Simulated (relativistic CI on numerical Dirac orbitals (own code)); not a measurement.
# Energy levels of Rn XXXI

Computed by Dirac-Coulomb-Breit CI, separate exchange-only KLI orbitals for each configuration, model QED (radiative potential, 1s self-energy scaled to tabulated hydrogen-like ionisation energies), unscaled Slater integrals (own radial code, finite nucleus).

Configuration list (outside the closed core [Ar] 3d10): 4s²4p⁶4d¹⁰4f¹⁰, 4s²4p⁶4d¹⁰4f⁹5s, 4s²4p⁶4d⁹4f¹¹, 4s²4p⁶4d¹⁰4f⁸5s², 4s²4p⁶4d⁸4f¹², 4s²4p⁵4d¹⁰4f¹¹, 4s4p⁶4d¹⁰4f¹¹, 4s²4p⁶4d¹⁰4f⁹6s, 4s²4p⁴4d¹⁰4f¹², 4p⁶4d¹⁰4f¹², 4s4p⁶4d⁹4f¹², 4s4p⁵4d¹⁰4f¹². Levels of other configurations are missing.

```tsv
No.	Configuration	Term	J	E (eV)	%	Next component (%)	jj configuration (%)
41	4s²4p⁶4d¹⁰4f¹⁰	⁵G	4	21.5224	62	19 ³F	4f5/2^4 4f7/2^6 (90)
42	4s²4p⁶4d¹⁰4f¹⁰	³I	7	21.5309	37	35 ³L	4f5/2^4 4f7/2^6 (61)
43	4s²4p⁶4d¹⁰4f¹⁰	⁵D	1	22.0119	59	22 ³P	4f5/2^5 4f7/2^5 (47)
44	4s²4p⁶4d¹⁰4f¹⁰	³F	3	22.1663	32	29 ³G	4f5/2^5 4f7/2^5 (58)
45	4s²4p⁶4d¹⁰4f¹⁰	³M	9	22.3907	83	17 ³L	4f5/2^4 4f7/2^6 (99)
46	4s²4p⁶4d¹⁰4f¹⁰	³H	6	22.7070	44	44 ³K	4f5/2^4 4f7/2^6 (69)
47	4s²4p⁶4d¹⁰4f¹⁰	³G	4	22.9003	34	20 ³H	4f5/2^5 4f7/2^5 (55)
48	4s²4p⁶4d¹⁰4f¹⁰	³H	5	22.9084	55	19 ³G	4f5/2^5 4f7/2^5 (75)
49	4s²4p⁶4d¹⁰4f¹⁰	³P	0	22.9994	55	42 ⁵D	4f5/2^4 4f7/2^6 (85)
50	4s²4p⁶4d¹⁰4f¹⁰	⁵D	3	24.1714	43	28 ³G	4f5/2^4 4f7/2^6 (77)
51	4s²4p⁶4d¹⁰4f¹⁰	³F	2	24.4939	41	22 ⁵D	4f5/2^4 4f7/2^6 (64)
52	4s²4p⁶4d¹⁰4f¹⁰	³I	5	24.7265	41	34 ³H	4f5/2^4 4f7/2^6 (83)
53	4s²4p⁶4d¹⁰4f¹⁰	³K	7	24.7498	54	31 ³L	4f5/2^4 4f7/2^6 (50)
54	4s²4p⁶4d¹⁰4f¹⁰	³H	5	25.2735	44	20 ³G	4f5/2^3 4f7/2^7 (55)
55	4s²4p⁶4d¹⁰4f¹⁰	³K	8	25.3830	49	41 ¹L	4f5/2^4 4f7/2^6 (64)
56	4s²4p⁶4d¹⁰4f¹⁰	³F	4	25.4195	48	28 ³H	4f5/2^4 4f7/2^6 (60)
57	4s²4p⁶4d¹⁰4f¹⁰	³I	6	26.2792	47	29 ³H	4f5/2^4 4f7/2^6 (74)
58	4s²4p⁶4d¹⁰4f¹⁰	³G	3	26.5147	53	31 ³F	4f5/2^4 4f7/2^6 (53)
59	4s²4p⁶4d¹⁰4f¹⁰	³P	2	26.9847	36	23 ⁵D	4f5/2^4 4f7/2^6 (78)
60	4s²4p⁶4d¹⁰4f¹⁰	³D	1	27.7883	50	28 ⁵F	4f5/2^3 4f7/2^7 (90)
61	4s²4p⁶4d¹⁰4f¹⁰	³M	8	27.9879	41	29 ¹L	4f5/2^4 4f7/2^6 (57)
62	4s²4p⁶4d¹⁰4f¹⁰	³H	5	28.0399	53	28 ³G	4f5/2^4 4f7/2^6 (62)
63	4s²4p⁶4d¹⁰4f¹⁰	³H	4	28.0677	35	24 ³F	4f5/2^4 4f7/2^6 (67)
64	4s²4p⁶4d¹⁰4f¹⁰	¹N	10	28.0711	91	9 ³M	4f5/2^4 4f7/2^6 (94)
65	4s²4p⁶4d¹⁰4f¹⁰	¹I	6	28.3072	44	23 ³H	4f5/2^5 4f7/2^5 (52)
66	4s²4p⁶4d¹⁰4f¹⁰	¹D	2	28.5483	37	25 ³D	4f5/2^3 4f7/2^7 (55)
67	4s²4p⁶4d¹⁰4f¹⁰	³F	3	29.0869	53	17 ³G	4f5/2^3 4f7/2^7 (49)
68	4s²4p⁶4d¹⁰4f¹⁰	³K	6	29.2710	57	35 ³H	4f5/2^4 4f7/2^6 (89)
69	4s²4p⁶4d¹⁰4f¹⁰	³G	4	29.2914	48	14 ³H	4f5/2^5 4f7/2^5 (44)
70	4s²4p⁶4d¹⁰4f¹⁰	³H	4	29.7359	43	21 ¹G	4f5/2^4 4f7/2^6 (76)
```

Energies count from the lowest computed level. Filled j subshells are mostly left out of the jj labels.

The mean weight of the leading LS term, summed over parents, in these 30 levels is 49 %, and that of the leading jj configuration (from the same eigenvectors) 68 %, so jj coupling describes them better and the LS labels are nominal.

At this charge energies of transitions that change n are usually good to better than 1 %, and those within a shell (Δn = 0) to a few per cent. Terms inside the open d or f shell come out 10 to 20 % too wide with unscaled integrals.

LS names give the leading component of a level, which can be under half, so a name can repeat, a term be missing and a line seem to break the LS rules.

Time and hardware: the run behind this took 2.1 s (wall time) on one thread (processor not recorded).
